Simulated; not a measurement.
Pr3+, 56 electrons, occupied as [Xe] 4f2. All-electron calculation, scalar-relativistic Kohn-Sham, PBE, spin-polarised, spherical densities, point nucleus; open shells are filled with parallel spins first (spin-orbit coupling, left out, can overturn this in heavy ions). Program: a radial shooting solver on a logarithmic mesh with Libxc functionals.

Local quantities along the radius. ELF = 1/(1 + alpha^2) is the electron localisation function; alpha = (tau - tau_W)/tau_unif compares the Pauli kinetic energy density with that of the uniform gas (summed over spins). tau is taken from the large components.

```
   r/bohr * ELF (the largest magnitude, 0.999, reaches the edge; | marks zero)
 0.001479 |                                                      *
 0.001708 |                                                      *
 0.001957 |                                                      *
 0.002261 |                                                      *
  0.00259 |                                                      *
 0.002967 |                                                      *
 0.003427 |                                                      *
 0.003926 |                                                      *
 0.004498 |                                                      *
 0.005195 |                                                      *
 0.005951 |                                                      *
 0.006818 |                                                      *
 0.007874 |                                                      *
 0.009021 |                                                      *
  0.01042 |                                                     *
  0.01194 |                                                     *
  0.01368 |                                                    *
  0.01579 |                                                  *
  0.01809 |                                               *
  0.02073 |                                          *
  0.02394 |                                 *
  0.02743 |                        *
  0.03143 |                   *
  0.03629 |                 *
  0.04158 |                   *
  0.04802 |                         *
  0.05502 |                                *
  0.06303 |                                      *
  0.07279 |                                        *
   0.0834 |                                       *
  0.09555 |                                 *
   0.1103 |                         *
   0.1264 |                  *
    0.146 |                  *
   0.1673 |                         *
   0.1916 |                                  *
   0.2213 |                                        *
   0.2536 |                                        *
   0.2905 |                                  *
   0.3355 |                    *
   0.3844 |          *
   0.4404 |              *
   0.5086 |                             *
   0.5827 |                                       *
   0.6729 |                                        *
   0.7709 |                                   *
   0.8832 |                        *
     1.02 |               *
    1.169 |                *
    1.339 |                         *
    1.546 |                                     *
    1.772 |                                         *
     2.03 |                                        *
    2.344 |                                 *
    2.685 |                     *
    3.101 |       *
    3.553 | *
    4.071 *
    4.701 *
    5.386 *
```

On this mesh the ELF has minima near r = 0.036, 0.13, 0.38, 1.0 bohr, which separate the shells, and maxima near 0.073 (0.75), 0.25 (0.75), 0.67 (0.74), 1.8 (0.76).

The calculation behind this needed 0.25 s of wall time on one thread (processor not recorded).
